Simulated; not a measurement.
Values are calculated unless marked as measured or tabulated.
All-electron atom: Au9+ in [Xe] 4f(5/2: 6, 7/2: 7) 5d(3/2: 3, 5/2: 0) (not the ground configuration). Level of theory: Dirac Kohn-Sham, PBE, spin-unpolarised, spherical densities, finite nucleus; Fermi nuclear charge, rms radius 5.4371 fm (a radial shooting solver on a logarithmic mesh with Libxc functionals).

Radial electron density D(r) = 4 pi r^2 rho(r):

| r (bohr) | D(r) (e/bohr) |
|---|---|
| 0.001267 | 15.03 |
| 0.001463 | 18.44 |
| 0.001676 | 22.28 |
| 0.001921 | 26.77 |
| 0.0022 | 31.99 |
| 0.002541 | 38.36 |
| 0.002911 | 45.19 |
| 0.003336 | 52.77 |
| 0.003821 | 61.04 |
| 0.004413 | 70.36 |
| 0.005056 | 79.42 |
| 0.005793 | 88.38 |
| 0.006637 | 96.78 |
| 0.007665 | 104.5 |
| 0.008781 | 110.1 |
| 0.01006 | 113.5 |
| 0.01153 | 114.6 |
| 0.01331 | 113.1 |
| 0.01525 | 109.8 |
| 0.01747 | 105.7 |
| 0.02002 | 102.4 |
| 0.02312 | 101.4 |
| 0.02649 | 104.5 |
| 0.03035 | 111.9 |
| 0.03477 | 122.7 |
| 0.04015 | 135.1 |
| 0.046 | 144.1 |
| 0.0527 | 147.0 |
| 0.06038 | 142.3 |
| 0.06973 | 131.3 |
| 0.07989 | 120.5 |
| 0.09153 | 115.3 |
| 0.1049 | 118.9 |
| 0.1211 | 129.2 |
| 0.1387 | 136.8 |
| 0.159 | 133.7 |
| 0.1821 | 117.7 |
| 0.2103 | 94.33 |
| 0.241 | 78.14 |
| 0.2761 | 75.00 |
| 0.3163 | 81.79 |
| 0.3653 | 88.14 |
| 0.4185 | 84.10 |
| 0.4794 | 69.80 |
| 0.5493 | 51.68 |
| 0.6344 | 36.01 |
| 0.7268 | 27.18 |
| 0.8327 | 22.32 |
| 0.954 | 18.44 |
| 1.102 | 13.69 |
| 1.262 | 8.933 |
| 1.446 | 4.939 |
| 1.657 | 2.288 |
| 1.913 | 0.8263 |
| 2.192 | 0.2551 |
| 2.511 | 0.06194 |
| 2.877 | 0.01136 |
| 3.323 | 0.001319 |
| 3.807 | 0.0001165 |

D(r) has 4 maxima, at r = 0.0114, 0.0519, 0.144, 0.374 bohr, and minima at 0.0224, 0.0930, 0.265 bohr, inside which lie 2.03, 11.09, 29.95 electrons.

Run time: the calculation behind this took 0.17 s (wall time) on one thread (processor not recorded).
